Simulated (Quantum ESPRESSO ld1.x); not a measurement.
The numbers below are computed, except where a source is named.
Task: These are the eigenvalues of the occupied orbitals of an atom or ion with whole-number occupations (hartree). Code: ld1.x of Quantum ESPRESSO 7.5. Model: Dirac Kohn-Sham, HCTH/120, spin-unpolarised, spherical densities, point nucleus.

1s1/2: -4144.10
2s1/2: -771.314
2p1/2: -743.449
2p3/2: -610.189
3s1/2: -194.071
3p1/2: -181.438
3p3/2: -150.804
3d3/2: -130.790
3d5/2: -124.529
4s1/2: -49.1089
4p1/2: -43.4417
4p3/2: -35.4844
4d3/2: -26.4502
4d5/2: -24.9798
4f5/2: -13.0941
4f7/2: -12.7140
5s1/2: -10.8195
5p1/2: -8.63884
5p3/2: -6.77972
5d3/2: -3.59451
5d5/2: -3.31954
6s1/2: -1.67368
6p1/2: -1.04976
6p3/2: -0.74724
7s1/2: -0.15217
5f5/2: -0.10365
6d3/2: -0.09572

Which element is it, and in what charge state? The configuration may be excited. Open shells, if any, fill j = l - 1/2 first.

Result: Z = 91, protactinium, charge 0: Pa in [Rn] 5f2 6d1 7s2. The list shows which subshells hold electrons but not how many an open one holds; the 1s level, -4144.1 hartree, gives Z - s = 91.0 by -(Z - s)^2/2, which with screening and relativity narrows Z to a few neighbours, and the depths of the outer levels then fix element, charge and occupations together.

The run behind this took 1 s of wall time on one thread (processor not recorded).
